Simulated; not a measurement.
**Match the barriers**

Saddle point of CH5BCl3N, singlet (BCl₃ ([Cl][B]([Cl])[Cl]) + CH₅N ([CH3][NH2]) → CH₄BCl₂N ([CH3][NH][B]([Cl])[Cl]) + HCl; bonds formed: Cl2–H5; dative contacts that become bonds: B1–N6; bonds broken: B1–Cl2, H5–N6), PBE0-D4/def2-TZVP structure:

B1  (0.116, -1.290, 0.106)
Cl2  (2.422, -0.336, -0.840)
Cl3  (-0.733, -1.823, -1.312)
Cl4  (0.634, -2.407, 1.337)
H5  (1.207, 0.278, 0.058)
N6  (0.089, 0.163, 0.492)
C7  (-0.799, 1.104, -0.200)
H8  (0.092, 0.285, 1.499)
H9  (-0.558, 1.087, -1.261)
H10  (-0.624, 2.107, 0.186)
H11  (-1.846, 0.832, -0.066)
(Å)

Program: an electronic-structure code. Basis: def2-TZVPP, with def2-QZVPP for the basis limit. Cores are frozen in the correlated methods. Extrapolation: Hartree–Fock as exp(−7.88 √X), correlation as X^−2.97. Four methods, as single points on the PBE0-D4 structures, gave these electronic barriers from the start structure: 117.3, 133.5, 144.2, 152.2 kJ/mol.

(1) The methods were, in alphabetical order, CCSD(T), HF, PBE0-D4, SPW92. Which gave which? (A judgement: the text doesn't fix the answer.)

T1 diagnostic: at most 0.012.

## Answers

(1) The calculation gives: SPW92 117.3; PBE0-D4 133.5; CCSD(T) 144.2; HF 152.2 kJ/mol. For comparison, CCSD(T) at an estimated basis limit (MP2 extrapolated from triple and quadruple zeta, plus CCSD(T) − MP2 in triple zeta) gives 145.2 kJ/mol.

The step is the kind of exchange with an N–H group that builds nitride films in atomic layer and chemical vapour deposition.

Labels in which every atom is bracketed show which atoms are joined, not bond orders.

For scale, one of the runs: CCSD(T)/def2-TZVPP, 289 basis functions, launched by `dft run in.yaml --threads 8 --pin off --events-out ev --progress --plain --max-ram 19148MiB`. The run took 3 min on 8 CPU threads of an Arm Neoverse V2 (shared host), with 8.8 GiB of host memory at its peak.
